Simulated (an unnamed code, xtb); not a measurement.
One start relaxed at several levels (xtb for GFN2-xTB, else the unnamed code in def2-TZVP; the unnamed code runs unrestricted): CBr3, start shape: trigonal planar.

```xyz
4

C      0.0000     0.0000     0.0000
Br    -0.1027     1.4317    -1.3141
Br    -1.5490    -0.4255     1.0984
Br     1.6517    -1.0062     0.2156
```
Charge 0, spin multiplicity 2.

The start has about D3h symmetry, which a relaxation tends to keep; saddle points are then followed down their imaginary modes, and whether a run stops on one can hang on numerical noise. Bonds are judged by distance (1.2 times the sum of covalent radii, 1.32 for bridging hydrogen, 1.5 where pieces are held stiffly; atoms across a flat four-ring of two O, N, S or halogen bridges, and doubly bridged s-block atoms, are not joined).

The multiplicity alone is fixed; the levels may sit in different spatial states.

```tsv
level	first stationary point	lowering from it (kcal/mol)	final structure	point group	Br–C bonds (Å)	lowest mode (cm⁻¹)	rough cost (core-s, shared machine)
GFN2-xTB	first-order saddle, 278i cm⁻¹	2.1	same bonds, pyramidal, angles summing to 349°	C3v	1.879	142	-
PBE0-D3(BJ)	[?]	[?]	[?]	C3v	[?]	[?]	600
```

Task: Estimate the withheld PBE0-D3(BJ) entries.

Result: 
- PBE0-D3(BJ), first stationary point: first-order saddle, 205i cm⁻¹
- PBE0-D3(BJ), lowering from it (kcal/mol): 0.8
- PBE0-D3(BJ), final structure: same bonds, pyramidal, angles summing to 353°
- PBE0-D3(BJ), Br–C bonds (Å): 1.862
- PBE0-D3(BJ), lowest mode (cm⁻¹): 160

GFN2-xTB: This xTB method has no spin polarisation; the multiplicity only sets the occupations.
PBE0-D3(BJ): At the end point <S²> = 0.76.
